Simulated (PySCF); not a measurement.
Compound: C4H5F3.
Atom-mapped SMILES: `[F:1][C:2]([F:3])([F:4])[CH:5]1[CH2:6][CH2:7]1`

The computed photoelectron lines, unassigned: C 1s: 291.34 (area 2), 291.66 (area 1), 298.14 (area 1) eV; F 1s: 693.89 eV.

Method: delta-SCF UKS SCAN, pcX-2 on the ionised atom, pcseg-1 elsewhere, spin-free X2C in PySCF 2.14.0. Isolated species at its PBE0-D3(BJ)/def2-SVP geometry, gas phase.

Problem. Assign the C 1s lines to atoms.

Solution. 291.34 eV: C6/C7 (three-membered-ring carbon); 291.66 eV: C5 (three-membered-ring carbon); 298.14 eV: C2 (CF3 carbon). The listed C 1s values span 6.80 eV, from C6/C7 (bonded to 2 C and 2 H) to C2 (bonded to 3 F and C).

Bonded neighbours of each site: F1/F3/F4: C; C2: 3 F and C; C5: 3 C and H; C6/C7: 2 C and 2 H.

Problem. Which photon energy gives electrons from C 1s of C6/C7 a kinetic energy of 100 eV, and what is their de Broglie wavelength?

Solution. hν = 291.34 + 100 = 391.34 eV, recoil neglected; λ = 12.264 Å/√(E/eV) = 1.23 Å.

Topologically equivalent atoms share the value of their first member; where this conformer doesn't relate them by symmetry, their own values could differ.

Conformer computed: `[F:1][C:2]([F:3])([F:4])[CH:5]1[CH2:6][CH2:7]1`: F1–C2–C5–C6 -35°.

Cost: the PySCF run behind this (12 atoms in its input) needed 30 s of wall time on one thread (processor not recorded).
